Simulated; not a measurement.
Reaction (redistribution): `[CH3][Al]([NH2])[Cl]` + `BC(F)C[SiH3]` → `[NH2][Al]([Cl])[CH2][SiH3]` + `BC(C)F`

Computed with an electronic-structure code on PBE0-D4/def2-TZVP structures; ΔE is electronic, products minus reactants. CCSD(T)/CBS adds triple-zeta CCSD(T) − MP2 to the extrapolated MP2 energy (def2 sets, frozen cores). Functionals use def2-TZVPP. B3LYP here is the variant with VWN-RPA as its local correlation; programs differ in this. One conformer a species, not always the lowest.

```json
{"level": "B3LYP-D4", "ΔE (kcal/mol)": "-3.9"}
{"level": "PBE", "ΔE (kcal/mol)": "-2.9"}
```

Task: What does CCSD(T)/CBS give? (Estimate.)

Result: the program gave: -3.8 kcal/mol. The listed levels differ from it by -0.1, 0.9 kcal/mol.

Largest T1 diagnostic among the species: 0.012.

In def2-TZVPP, CCSD(T) changes the Hartree–Fock value by +2.8 kcal/mol (the triples alone add +0.5 kcal/mol) and MP2 changes it by +3.0 kcal/mol. From PBE to PBE0 (25 % exact exchange), in def2-TZVPP and without D4, ΔE moves by −0.8 kcal/mol.

CCSD(T)/CBS has its own doubt, a few kJ/mol and more with outer-core shells, so smaller differences from it don't rank the levels.

Wall times of runs on species here (9 to 13 atoms): PBE0-D4/def2-TZVPP single point (4 runs), 2.1 to 6.5 s each; CCSD(T)/def2-TZVPP single point (4 runs), 63 s to 6.1 min each. They ran on 2 to 4 threads of Arm Neoverse V1 or Arm Neoverse V2 (where recorded). Some hosts were shared, so the times are rough. The program was a development build.
